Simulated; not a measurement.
PBE exchange is replaced step by step with exact exchange (0 % is PBE, 25 % PBE0; no dispersion term), basis def2-TZVP. System: NaC4⁺ (the lowest singlet isomer of a short search). The state is a singlet with charge 1. Geometry: r2SCAN-D4/def2-SVP.

Geometry of the singlet:

```xyz
5

Na   -0.082   -1.199    2.734
C     0.057    0.800   -1.821
C     0.149   -0.384   -0.967
C    -0.017   -0.192    0.433
C    -0.108    0.974   -0.378
```

At PBE-D4/def2-TZVP, PBE0-D4/def2-TZVP the restricted singlet is unstable: a solution with broken spin symmetry lies lower. The restricted singlet is unstable towards broken spin symmetry at other levels; at PBE with 5 % exact exchange/def2-TZVP, PBE with 10 % exact exchange/def2-TZVP, PBE with 15 % exact exchange/def2-TZVP, PBE with 35 % exact exchange/def2-TZVP and others this wasn't settled. The geometry of the singlet was relaxed on an unsound state (restricted singlet, unstable towards broken spin symmetry at other levels and untested here). The structure comes from a short search, and lower isomers may exist.

```json
{"exact exchange (%)": "0", "HOMO (eV)": "-11.30", "LUMO (eV)": "-10.31", "gap (eV)": "0.99"}
{"exact exchange (%)": "5", "HOMO (eV)": "-11.58", "LUMO (eV)": "-10.08", "gap (eV)": "1.49"}
{"exact exchange (%)": "10", "HOMO (eV)": "-11.85", "LUMO (eV)": "-9.85", "gap (eV)": "2.00"}
{"exact exchange (%)": "15", "HOMO (eV)": "-12.12", "LUMO (eV)": "-9.62", "gap (eV)": "2.51"}
{"exact exchange (%)": "35", "HOMO (eV)": "-13.20", "LUMO (eV)": "-8.70", "gap (eV)": "4.51"}
{"exact exchange (%)": "50", "HOMO (eV)": "-14.00", "LUMO (eV)": "-8.01", "gap (eV)": "5.98"}
```

(1) Estimate the row for 25 %.

## Answers

(1) 
| exact exchange (%) | HOMO (eV) | LUMO (eV) | gap (eV) |
| --- | --- | --- | --- |
| 25 | -12.67 | -9.16 | 3.51 |

Timing: 7 timed runs behind this (inputs of 5 atoms) needed 0.4 to 0.6 s of wall time each (median 0.5 s), on 4 threads of AMD EPYC 9R45. For example: PBE-D4/def2-TZVP single point, 0.4 s; PBE0-D4/def2-TZVP single point, 0.6 s. Launch command: `dft run in.yaml --threads 4 --pin off --events-out ev --progress --plain --max-ram 3916MiB`. This isn't a like-for-like benchmark. The hosts were shared, so the times are rough. The program was a development build.
